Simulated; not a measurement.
Question: These are the eigenvalues of the occupied orbitals of an atom or ion with whole-number occupations (hartree). All-electron calculation, Dirac Kohn-Sham, PBEsol, spin-unpolarised, spherical densities, finite nucleus; Fermi nuclear charge, rms radius of each element as measured or else 0.836 A^(1/3) + 0.57 fm. Program: a radial shooting solver on a logarithmic mesh with Libxc functionals.

1s1/2: -4137.658
2s1/2: -769.5805
2p1/2: -742.5981
2p3/2: -609.4521
3s1/2: -193.4661
3p1/2: -181.0302
3p3/2: -150.4474
3d3/2: -130.3779
3d5/2: -124.1329
4s1/2: -48.85707
4p1/2: -43.24311
4p3/2: -35.31220
4d3/2: -26.26697
4d5/2: -24.80331
4f5/2: -12.92371
4f7/2: -12.54640
5s1/2: -10.71173
5p1/2: -8.54742
5p3/2: -6.69818
5d3/2: -3.51818
5d5/2: -3.24553
6s1/2: -1.62330
6p1/2: -1.00635
6p3/2: -0.70929
7s1/2: -0.13803
6d3/2: -0.07470
5f5/2: -0.05582

Which element is it, and in what charge state? The configuration may be excited. Open shells, if any, fill j = l - 1/2 first.

Answer: Z = 91, protactinium, charge 0: Pa in [Rn] 5f2 6d2 7s1. The list shows which subshells hold electrons but not how many an open one holds; the 1s level, -4137.7 hartree, gives Z - s = 91.0 by -(Z - s)^2/2, which with screening and relativity narrows Z to a few neighbours, and the depths of the outer levels then fix element, charge and occupations together.

Run time: the run behind this took 0.22 s (wall time) on one thread (processor not recorded).
